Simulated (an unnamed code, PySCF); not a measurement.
System: the NCO radical (linear N–C–O), net charge 0, doublet state. 
Geometry from a B3LYP-D3(BJ)/def2-TZVP (unnamed code) optimisation:
```xyz
3

O      0.0000     0.0000    -1.1348
C      0.0000     0.0000     0.0405
N      0.0000     0.0000     1.2622
```
Charge 0, spin multiplicity 2.

Quantity: vertical ionisation energy (to the triplet state of charge +1; each state is the SCF solution reached for its spin; the UHF <S^2> is 2.27 for the triplet (pure: 2.00)), in eV. Conventions: valence correlation only, UHF/UKS for unpaired electrons, spin-orbit terms neglected. No relativistic terms. CBS(X,Y): correlation extrapolated as X^-3; Hartree-Fock from the larger set. The bracket is a focal-point correction in the basis named.

| level | program | vertical ionisation energy (eV) | minus last row |
|---|---|---|---|
| PBE/def2-TZVPD | unnamed code | 12.01 | -0.16 |
| PBE0/def2-TZVPD | unnamed code | 12.04 | -0.13 |
| wB97M-V/def2-TZVPD | unnamed code | 12.02 | -0.15 |
| RI-MP2/aug-cc-pVQZ | unnamed code | 12.56 | 0.39 |
| RI-MP2/CBS(aug-cc-pVTZ,aug-cc-pVQZ) | unnamed code | 12.63 | 0.46 |
| CCSD(T)/aug-cc-pVTZ | unnamed code | 12.00 | -0.17 |
| RI-MP2/CBS(aug-cc-pVTZ,aug-cc-pVQZ)+[CCSD(T)-MP2]/aug-cc-pVTZ | unnamed code | 12.17 | 0.00 |

For comparison, minus the highest occupied orbital energy (PySCF): 7.71 eV at M06-L/def2-TZVPD, 7.77 eV at BP86/def2-TZVPD, 9.91 eV at MN15/def2-TZVPD.
